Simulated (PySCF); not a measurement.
# Assigning NMR signals

Cartesian coordinates in Å; atom numbers follow the order of the lines, from 1:
```xyz
19

Si    2.589    1.259   -0.224
C     0.722    1.471   -0.317
C    -0.223    0.549   -0.087
Si   -2.052    1.026   -0.209
C     0.155   -0.824    0.295
C    -0.463   -2.012   -0.398
C    -0.793   -1.732    1.030
H     3.012    0.924    1.141
H     3.045    0.202   -1.133
H     3.207    2.528   -0.616
H     0.384    2.462   -0.599
H    -2.150    2.279   -0.957
H    -2.846    0.006   -0.901
H    -2.599    1.214    1.140
H     1.204   -0.928    0.549
H    -1.219   -1.826   -1.145
H     0.178   -2.850   -0.627
H    -0.384   -2.379    1.791
H    -1.779   -1.359    1.260
```

Computational details: GFN2-xTB structure, shielding tensors at PBE0/pcSseg-1 (GIAO), in PySCF 2.14.0 with density-fitted response routines (non-relativistic Hamiltonian, one computed conformer, isolated molecule, one averaged value for each set of equivalent atoms).

Referencing at the same level of theory: TMS for 13C, 1H.

Task: Assign these signals to the numbered atoms. 13C{1H} NMR (computed): δ 172.0 (C), 138.3 (CH), 25.3 (CH), 9.3 (CH2).

Result: 
```tsv
δ (ppm)	atoms	environment	reason
172.0	C3	fully substituted alkene carbon	–
138.3	C2	alkene CH	the olefinic region
25.3	C5	three-membered-ring carbon	carbons of three-membered rings are unusually shielded
9.3	C6/C7	three-membered-ring carbon	–
```

Task: Assign these signals to the numbered atoms. 1H NMR (600 MHz, computed): δ 6.45 (q, 1H), 4.23 (d, 3H), 3.98 (s, 3H), 1.69 (m, 1H), 0.94 (m, 2H), 0.65 (m, 2H).

Result: 
```tsv
δ (ppm)	atoms	environment	reason
6.45	H11	hydrogen on an alkene CH	olefinic region
4.23	H8/H9/H10	hydrogen on a silicon bonded to C	–
3.98	H12/H13/H14	hydrogen on a silicon bonded to C	–
1.69	H15	hydrogen on a three-membered-ring carbon	–
0.94	H17/H18	hydrogen on a three-membered-ring carbon	cyclopropane-type protons are shielded by the ring
0.65	H16/H19	hydrogen on a three-membered-ring carbon	–
```

Shifts are as computed. Against solution values, carbons near 30 ppm lie about +3 ppm off and those near 130 ppm about +5 ppm. Of 1309 compounds with measured shifts, 239 miss one by over three times the rms of a fit or turn the order of signals round; such compounds aren't used in these exercises. No couplings were computed; multiplicities are counted from neighbouring protons, with m where these are inequivalent, close in shift, in a saturated or five-membered ring or joined by F or P, and br s for small geminal =CH2 splittings.

Cost: the PBE0/pcSseg-1 NMR shielding run behind this (19 atoms in its input) took 49 s of wall time on one thread of Arm Neoverse N1, with a peak memory of 0.86 GiB. The host was shared, so the time is rough.
